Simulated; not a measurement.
A short molecular-dynamics run on trans-Cr(H2O)2(hfac)2 (C10H6CrF12O6).

```yaml
crystal:
  periodic: [false, false, false]
  atoms:
    - {symbol: Cr, position_ang: [-0.113553, 0.105821, -0.021409]}
    - {symbol: O, position_ang: [0.134109, -0.517656, 2.320210]}
    - {symbol: H, position_ang: [0.167327, 0.263994, 2.904471]}
    - {symbol: H, position_ang: [1.075136, -0.766252, 2.210571]}
    - {symbol: O, position_ang: [0.425882, -0.126712, -2.376430]}
    - {symbol: H, position_ang: [-0.378024, -0.113567, -2.930895]}
    - {symbol: H, position_ang: [0.642747, -1.079140, -2.304704]}
    - {symbol: O, position_ang: [1.877506, 0.035263, 0.169420]}
    - {symbol: C, position_ang: [2.672412, 1.025789, 0.028572]}
    - {symbol: C, position_ang: [4.154596, 0.634119, 0.146507]}
    - {symbol: F, position_ang: [4.476661, -0.276291, -0.792524]}
    - {symbol: F, position_ang: [4.381590, 0.079618, 1.359921]}
    - {symbol: F, position_ang: [4.984062, 1.690024, 0.010686]}
    - {symbol: C, position_ang: [2.328215, 2.369313, -0.180482]}
    - {symbol: C, position_ang: [0.983612, 2.796236, -0.243875]}
    - {symbol: C, position_ang: [0.740774, 4.309595, -0.424966]}
    - {symbol: F, position_ang: [-0.562698, 4.606054, -0.418715]}
    - {symbol: F, position_ang: [1.272200, 4.728907, -1.597302]}
    - {symbol: F, position_ang: [1.344648, 5.006730, 0.567402]}
    - {symbol: O, position_ang: [-0.059480, 2.074254, -0.166402]}
    - {symbol: H, position_ang: [3.127943, 3.113888, -0.270647]}
    - {symbol: O, position_ang: [-2.073005, 0.144310, 0.161215]}
    - {symbol: C, position_ang: [-2.843416, -0.864997, 0.269456]}
    - {symbol: C, position_ang: [-4.322793, -0.488137, 0.470198]}
    - {symbol: F, position_ang: [-4.771996, 0.203410, -0.597897]}
    - {symbol: F, position_ang: [-4.462116, 0.289336, 1.561632]}
    - {symbol: F, position_ang: [-5.112433, -1.573429, 0.626537]}
    - {symbol: C, position_ang: [-2.483813, -2.226483, 0.211398]}
    - {symbol: C, position_ang: [-1.163075, -2.633903, -0.042160]}
    - {symbol: C, position_ang: [-0.844098, -4.134516, -0.154919]}
    - {symbol: F, position_ang: [0.113063, -4.478841, 0.728335]}
    - {symbol: F, position_ang: [-0.382123, -4.408682, -1.397461]}
    - {symbol: F, position_ang: [-1.923396, -4.913540, 0.068010]}
    - {symbol: O, position_ang: [-0.145930, -1.887075, -0.234565]}
    - {symbol: H, position_ang: [-3.260576, -2.987420, 0.340815]}
basis:
  gaussian: {orbitals: def2-SVP, fitting: {mean_field: def2-universal-jkfit}}
magnetization: {spin_polarized: true, initial_magnetization: 4}
hamiltonian: {xc: {name: BLYP}, dispersion: d3bj}
md: {timestep: 1 fs, n_steps: 25, ensemble: nvt_nose_hoover, temperature: 300, initial_velocities: maxwell_boltzmann, seed: 724}
scf: {omitted_lower_state_checks: [starts]}
```

```sh
$ dft run in.yaml --threads 2 --pin off --events-out ev --progress --plain --max-ram 32768MiB --backend cuda --devices 0, --max-vram 18GiB
```

| step | time (fs) | potential energy (eV) | kinetic (eV) | T (K) | conserved (eV) |
| --- | --- | --- | --- | --- | --- |
| 0 | 0.0 | -83727.8013 | 1.2797 | 300 | -83726.5216 |
| 1 | 1.0 | -83727.7678 | 1.2475 | 292 | -83726.5203 |
| 2 | 2.0 | -83727.6866 | 1.1688 | 274 | -83726.5178 |
| 3 | 3.0 | -83727.5952 | 1.0783 | 253 | -83726.5169 |
| 4 | 4.0 | -83727.5088 | 0.9917 | 232 | -83726.5172 |
| 5 | 5.0 | -83727.4250 | 0.9087 | 213 | -83726.5166 |
| 6 | 6.0 | -83727.3536 | 0.8389 | 197 | -83726.5150 |
| 7 | 7.0 | -83727.3169 | 0.8030 | 188 | -83726.5144 |
| 8 | 8.0 | -83727.3243 | 0.8095 | 190 | -83726.5155 |
| 9 | 9.0 | -83727.3585 | 0.8422 | 197 | -83726.5174 |
| 10 | 10.0 | -83727.3911 | 0.8741 | 205 | -83726.5184 |
| 11 | 11.0 | -83727.4055 | 0.8890 | 208 | -83726.5184 |
| 12 | 12.0 | -83727.4006 | 0.8849 | 207 | -83726.5181 |
| 13 | 13.0 | -83727.3813 | 0.8665 | 203 | -83726.5177 |
| 14 | 14.0 | -83727.3532 | 0.8393 | 197 | -83726.5175 |
| 15 | 15.0 | -83727.3189 | 0.8057 | 189 | -83726.5174 |
| 16 | 16.0 | -83727.2795 | 0.7672 | 180 | -83726.5171 |
| 17 | 17.0 | -83727.2385 | 0.7273 | 170 | -83726.5168 |
| 18 | 18.0 | -83727.2018 | 0.6919 | 162 | -83726.5161 |
| 19 | 19.0 | -83727.1793 | 0.6707 | 157 | -83726.5156 |
| 20 | 20.0 | -83727.1782 | 0.6696 | 157 | -83726.5164 |
| 21 | 21.0 | -83727.1863 | 0.6770 | 159 | -83726.5179 |
| 22 | 22.0 | -83727.1828 | 0.6748 | 158 | -83726.5176 |
| 23 | 23.0 | -83727.1725 | 0.6673 | 156 | -83726.5158 |
| 24 | 24.0 | -83727.1807 | 0.6771 | 159 | -83726.5153 |
| 25 | 25.0 | -83727.2151 | 0.7112 | 167 | -83726.5167 |

Velocities are drawn at the set temperature; a run this short doesn't reach equilibrium.

Frames (Å, forces in eV/Å):

```xyz
35
time=0.0 fs
Cr   -0.114    0.106   -0.021   -0.010    0.001    0.002
O     0.134   -0.518    2.320   -0.072   -0.055   -0.004
H     0.167    0.264    2.904   -0.011    0.089    0.060
H     1.075   -0.766    2.211    0.083   -0.036   -0.016
O     0.426   -0.127   -2.376    0.057    0.066   -0.001
H    -0.378   -0.114   -2.931   -0.087    0.016   -0.053
H     0.643   -1.079   -2.305    0.032   -0.080    0.014
O     1.878    0.035    0.169   -0.096   -0.194    0.039
C     2.672    1.026    0.029    0.119    0.120   -0.024
C     4.155    0.634    0.147   -0.184    0.055   -0.015
F     4.477   -0.276   -0.793    0.095   -0.242   -0.256
F     4.382    0.080    1.360    0.072   -0.144    0.325
F     4.984    1.690    0.011    0.239    0.274   -0.036
C     2.328    2.369   -0.180    0.119    0.094   -0.013
C     0.984    2.796   -0.244    0.111    0.111   -0.004
C     0.741    4.310   -0.425    0.016   -0.195    0.024
F    -0.563    4.606   -0.419   -0.350    0.101   -0.001
F     1.272    4.729   -1.597    0.138    0.121   -0.319
F     1.345    5.007    0.567    0.156    0.195    0.266
O    -0.059    2.074   -0.166   -0.200   -0.087    0.014
H     3.128    3.114   -0.271   -0.058   -0.047    0.005
O    -2.073    0.144    0.161    0.103    0.199   -0.025
C    -2.843   -0.865    0.269   -0.127   -0.112    0.021
C    -4.323   -0.488    0.470    0.188   -0.057   -0.026
F    -4.772    0.203   -0.598   -0.131    0.182   -0.286
F    -4.462    0.289    1.562   -0.047    0.209    0.299
F    -5.112   -1.573    0.627   -0.229   -0.280    0.044
C    -2.484   -2.226    0.211   -0.108   -0.117    0.022
C    -1.163   -2.634   -0.042   -0.114   -0.120    0.015
C    -0.844   -4.135   -0.155   -0.044    0.181    0.017
F     0.113   -4.479    0.728    0.240   -0.100    0.236
F    -0.382   -4.409   -1.397    0.112   -0.077   -0.318
F    -1.923   -4.914    0.068   -0.272   -0.223    0.057
O    -0.146   -1.887   -0.235    0.197    0.094   -0.052
H    -3.261   -2.987    0.341    0.062    0.058   -0.010
35
time=5.0 fs
Cr   -0.114    0.113   -0.025   -0.039   -0.128    0.096
O     0.126   -0.489    2.327    0.578    0.435    0.517
H     0.234    0.260    2.964   -0.445   -0.165   -0.248
H     1.077   -0.720    2.218   -0.121   -0.298   -0.266
O     0.434   -0.122   -2.365   -0.824   -0.438   -0.538
H    -0.438   -0.137   -2.840    0.448    0.369    0.208
H     0.581   -1.094   -2.305    0.349    0.084    0.212
O     1.869    0.042    0.158    0.217    0.132   -0.148
C     2.681    1.033   -0.019   -0.671   -0.604    0.701
C     4.140    0.612    0.144    0.672    0.640   -0.027
F     4.482   -0.302   -0.776    0.134   -0.185   -0.510
F     4.367    0.050    1.351   -0.190    0.013    0.387
F     4.990    1.690    0.035   -0.184   -0.367   -0.082
C     2.330    2.368   -0.193   -0.736    0.648   -0.528
C     0.950    2.803   -0.267    2.111    0.156    0.355
C     0.680    4.308   -0.437    3.820   -0.341    0.436
F    -0.561    4.573   -0.436   -2.809    0.971   -0.042
F     1.285    4.729   -1.589   -0.323    0.126   -0.286
F     1.340    5.016    0.577   -0.670   -0.351   -0.305
O    -0.062    2.081   -0.150   -1.202   -0.693   -0.013
H     3.129    3.099   -0.339   -0.022    0.130    0.068
O    -2.084    0.150    0.134   -0.088    0.119    0.103
C    -2.852   -0.866    0.279    0.994   -0.049   -0.154
C    -4.315   -0.492    0.494   -0.756    0.273   -0.814
F    -4.757    0.246   -0.573    0.122   -0.260   -0.133
F    -4.481    0.290    1.563    0.156    0.213    0.845
F    -5.140   -1.560    0.617    0.123   -0.220    0.039
C    -2.426   -2.211    0.223   -1.375   -0.390    0.517
C    -1.127   -2.642   -0.003   -0.022   -0.037   -0.688
C    -0.826   -4.157   -0.171   -0.708    0.588    1.034
F     0.127   -4.491    0.719    0.289   -0.415    0.181
F    -0.367   -4.379   -1.402    0.142   -0.394   -0.716
F    -1.929   -4.954    0.061    0.571    0.332   -0.263
O    -0.132   -1.887   -0.239    0.759    0.113    0.018
H    -3.162   -3.001    0.370   -0.302   -0.005    0.044
35
time=10.0 fs
Cr   -0.115    0.119   -0.028   -0.131   -0.042    0.148
O     0.124   -0.456    2.340    0.178   -0.415   -0.313
H     0.214    0.253    2.996   -0.017    0.358    0.231
H     1.054   -0.734    2.173   -0.115    0.006    0.049
O     0.435   -0.122   -2.358    0.412   -0.216    0.140
H    -0.454   -0.087   -2.738   -0.529    0.066   -0.358
H     0.590   -1.091   -2.262    0.059    0.149    0.018
O     1.863    0.050    0.145    0.242    0.062   -0.200
C     2.678    1.031   -0.054   -0.636   -0.256    0.990
C     4.137    0.602    0.140    0.807    0.471    0.029
F     4.489   -0.329   -0.766    0.132    0.128   -0.531
F     4.350    0.020    1.348   -0.333    0.272    0.279
F     4.993    1.686    0.058   -0.346   -0.656   -0.155
C     2.320    2.378   -0.216   -0.052    0.359   -0.693
C     0.954    2.811   -0.283    0.866   -0.798    0.700
C     0.686    4.301   -0.440    2.307    0.288    0.451
F    -0.591    4.550   -0.454   -1.219    0.760   -0.029
F     1.293    4.731   -1.584   -0.378    0.172   -0.256
F     1.328    5.022    0.583   -0.846   -0.515   -0.492
O    -0.079    2.079   -0.135   -0.077    0.072   -0.216
H     3.125    3.112   -0.389   -0.258   -0.114    0.151
O    -2.096    0.158    0.108    0.026    0.065    0.174
C    -2.844   -0.868    0.287    0.746    0.141   -0.177
C    -4.320   -0.490    0.504   -0.759    0.471   -0.803
F    -4.740    0.285   -0.551    0.138   -0.514   -0.183
F    -4.499    0.294    1.575    0.295   -0.038    0.858
F    -5.167   -1.549    0.607    0.352   -0.057   -0.032
C    -2.393   -2.204    0.244   -1.531   -0.935    0.697
C    -1.093   -2.651    0.024   -0.482    0.421   -0.914
C    -0.820   -4.168   -0.168   -0.384    0.404    0.802
F     0.144   -4.508    0.712    0.109   -0.526    0.087
F    -0.350   -4.354   -1.414   -0.144   -0.439   -0.262
F    -1.927   -4.990    0.051    1.051    0.798   -0.363
O    -0.107   -1.886   -0.243    0.667   -0.175    0.161
H    -3.124   -3.008    0.408   -0.152    0.233    0.014
35
time=15.0 fs
Cr   -0.116    0.125   -0.031   -0.222    0.068    0.161
O     0.125   -0.427    2.350   -0.571    0.073   -0.008
H     0.184    0.279    3.036    0.317   -0.327   -0.376
H     1.021   -0.750    2.139    0.326    0.177    0.339
O     0.436   -0.125   -2.353   -0.544    0.735   -0.254
H    -0.500   -0.026   -2.677    0.759   -0.459    0.093
H     0.613   -1.074   -2.214   -0.289   -0.301   -0.130
O     1.860    0.059    0.129   -0.057   -0.320   -0.083
C     2.664    1.024   -0.070    0.332    0.591    0.786
C     4.149    0.600    0.137    0.039   -0.200    0.107
F     4.497   -0.355   -0.762    0.138    0.554   -0.397
F     4.329   -0.007    1.347   -0.290    0.501    0.131
F     4.993    1.674    0.080   -0.147   -0.534   -0.237
C     2.306    2.392   -0.252    0.551   -1.150   -0.308
C     0.973    2.805   -0.285   -1.197   -0.795    0.700
C     0.735    4.300   -0.435   -1.290    0.477    0.123
F    -0.635    4.537   -0.472    1.491    0.265    0.072
F     1.298    4.736   -1.583   -0.113    0.247   -0.241
F     1.305    5.021    0.583   -0.475   -0.290   -0.281
O    -0.097    2.079   -0.123    1.121    0.690   -0.341
H     3.091    3.126   -0.412    0.243    0.188    0.027
O    -2.107    0.167    0.084    0.372    0.029    0.155
C    -2.822   -0.867    0.291   -0.472    0.134   -0.050
C    -4.339   -0.479    0.498    0.127    0.379   -0.051
F    -4.722    0.318   -0.531   -0.108   -0.457   -0.443
F    -4.512    0.297    1.596    0.323   -0.374    0.432
F    -5.190   -1.539    0.597    0.389    0.122   -0.162
C    -2.389   -2.212    0.279   -0.296   -0.292    0.372
C    -1.069   -2.652    0.033   -1.044    0.578   -0.634
C    -0.822   -4.172   -0.150    0.445    0.039   -0.217
F     0.163   -4.532    0.707   -0.181   -0.416    0.017
F    -0.335   -4.335   -1.430   -0.502   -0.344    0.528
F    -1.913   -5.016    0.037    1.097    1.073   -0.245
O    -0.074   -1.887   -0.244   -0.036   -0.502    0.352
H    -3.137   -2.982    0.453   -0.239   -0.159    0.063
35
time=20.0 fs
Cr   -0.118    0.132   -0.032   -0.178   -0.041    0.171
O     0.119   -0.399    2.358    0.110   -0.527   -0.467
H     0.220    0.283    3.039    0.096    0.341    0.234
H     1.032   -0.725    2.180   -0.145    0.104    0.183
O     0.435   -0.120   -2.348    0.784   -0.247    0.213
H    -0.480   -0.049   -2.635   -0.763   -0.057   -0.457
H     0.574   -1.087   -2.195   -0.095    0.257   -0.122
O     1.857    0.064    0.111   -0.171   -0.384    0.071
C     2.656    1.028   -0.070    1.066    0.394    0.386
C     4.161    0.595    0.137   -0.834   -0.712    0.150
F     4.508   -0.374   -0.764    0.115    0.848   -0.216
F     4.304   -0.027    1.349   -0.158    0.552    0.066
F     4.991    1.656    0.098    0.257   -0.223   -0.282
C     2.305    2.387   -0.294    1.130   -0.705    0.007
C     0.973    2.785   -0.274   -1.049    0.400    0.207
C     0.762    4.306   -0.429   -2.840   -0.252   -0.497
F    -0.662    4.528   -0.489    2.330    0.171    0.142
F     1.300    4.743   -1.584    0.012    0.198   -0.060
F     1.277    5.017    0.580   -0.014    0.176    0.234
O    -0.101    2.087   -0.115    0.868    0.329   -0.161
H     3.091    3.159   -0.425   -0.280   -0.453    0.056
O    -2.112    0.176    0.063    0.473   -0.254    0.153
C    -2.809   -0.864    0.293   -1.161    0.027    0.090
C    -4.356   -0.461    0.491    0.835   -0.014    0.751
F    -4.705    0.346   -0.517   -0.382   -0.211   -0.669
F    -4.522    0.295    1.624    0.296   -0.555   -0.058
F    -5.207   -1.527    0.585    0.406    0.323   -0.269
C    -2.392   -2.228    0.321   -0.160    0.297    0.055
C    -1.064   -2.642    0.030   -0.765    0.025   -0.156
C    -0.815   -4.174   -0.136    0.863    0.024   -0.902
F     0.180   -4.561    0.701   -0.345   -0.163   -0.029
F    -0.326   -4.320   -1.439   -0.557   -0.265    0.856
F    -1.885   -5.029    0.020    0.780    1.022   -0.059
O    -0.040   -1.896   -0.240   -0.926   -0.540    0.440
H    -3.186   -2.975    0.508    0.402    0.114   -0.065
35
time=25.0 fs
Cr   -0.121    0.138   -0.033   -0.003   -0.298    0.170
O     0.115   -0.376    2.362    0.432    0.338    0.494
H     0.269    0.320    3.048   -0.449   -0.084   -0.289
H     1.038   -0.687    2.256    0.046   -0.321   -0.267
O     0.438   -0.116   -2.344   -1.187   -0.130   -0.488
H    -0.509   -0.093   -2.659    0.721    0.271    0.012
H     0.521   -1.082   -2.199    0.392   -0.200    0.093
O     1.851    0.063    0.095    0.163    0.058    0.183
C     2.668    1.037   -0.063    0.580   -0.838    0.017
C     4.158    0.576    0.139   -0.823   -0.466    0.126
F     4.519   -0.382   -0.768   -0.001    0.852   -0.065
F     4.277   -0.041    1.351   -0.063    0.370    0.113
F     4.992    1.634    0.113    0.376   -0.141   -0.270
C     2.319    2.365   -0.335   -0.722   -0.344    0.515
C     0.955    2.773   -0.260    1.220    1.287   -0.566
C     0.736    4.308   -0.431   -2.016   -0.467   -0.688
F    -0.661    4.521   -0.505    1.878    0.257    0.105
F     1.303    4.753   -1.586   -0.201   -0.023    0.228
F     1.247    5.015    0.580    0.010    0.282    0.371
O    -0.093    2.099   -0.110   -0.484   -0.616    0.191
H     3.070    3.135   -0.431    0.456    0.272   -0.121
O    -2.112    0.180    0.044    0.151   -0.749    0.236
C    -2.817   -0.860    0.298   -0.775    0.098    0.180
C    -4.357   -0.443    0.498    0.717   -0.278    0.738
F    -4.693    0.371   -0.510   -0.389   -0.160   -0.431
F    -4.528    0.287    1.651    0.297   -0.521   -0.325
F    -5.219   -1.511    0.570    0.529    0.468   -0.259
C    -2.397   -2.235    0.364    0.405    1.391   -0.450
C    -1.074   -2.632    0.024    0.045   -0.547    0.287
C    -0.792   -4.175   -0.139    0.523    0.244   -0.833
F     0.192   -4.591    0.695   -0.235    0.136   -0.063
F    -0.324   -4.308   -1.438   -0.237   -0.231    0.555
F    -1.847   -5.029    0.002    0.218    0.704    0.079
O    -0.021   -1.912   -0.230   -1.506   -0.240    0.384
H    -3.175   -2.968    0.556   -0.069   -0.372    0.040
```

Hardware: 2 threads of AMD EPYC 7R13 on a shared host and a share (18 GiB) of an NVIDIA H100 80GB HBM3. Wall time 6.5 min.
